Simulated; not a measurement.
Reactions of C₂H₈SSi, SMILES `CCS[SiH3]`.

Computed with an electronic-structure code on PBE0-D4/def2-TZVP structures; ΔE is electronic, products minus reactants. CCSD(T)/CBS adds triple-zeta CCSD(T) − MP2 to the extrapolated MP2 energy (def2 sets, frozen cores). This one scheme is used for every species. def2 core potentials past Kr. For Br, Ge, In outer-core shells are correlated without core-valence functions, which leaves a few kJ/mol of doubt a bond. Scalar relativity is left out up to krypton. Each species was taken in one conformer, which may not be the lowest.

(1) Order these by ΔE at CCSD(T)/CBS, lowest first. (Best estimate.)
A. `CCS[SiH3]` + `[NH2][GeH3]` → `[SiH3][NH][GeH3]` + `CCS`
B. `CCS[SiH3]` + NH₃ → `NCS[SiH3]` + CH₄
C. `CCS[SiH3]` + `CNB[SiH3]` → `CN([SiH3])B[SiH3]` + `CCS`
D. `CCS[SiH3]` + `C[O][InH][CH3]` → `[CH3][InH][O][SiH3]` + `CCSC`
E. `CCS[SiH3]` + `N=C(O)[SiH3]` → `N=C([SiH3])O[SiH3]` + `CCS`
F. `CCS[SiH3]` + `B1CO1` → `[SiH3]C1BO1` + `CCS`
G. `CCS[SiH3]` + `[OH][InH][Br]` → `[SiH3][O][InH][Br]` + `CCS`

Largest T1 diagnostic: 0.016, for `B1CO1`.

## Answers

(1) D (-112.2 kJ/mol), G (-53.5 kJ/mol), E (-27.8 kJ/mol), A (-0.4 kJ/mol), C (+26.1 kJ/mol), B (+35.8 kJ/mol), F (+59.4 kJ/mol).

Wall-clock times of runs on species here: PBE0-D4/def2-TZVP vibrational analysis (16 runs), 1.7 s to 6.6 min each. They ran on 2 to 4 threads of various AMD EPYC, Arm Neoverse and Intel Xeon processors (where recorded), plus one NVIDIA H100 GPU for one of the runs. Some shared hosts and GPUs; development build.
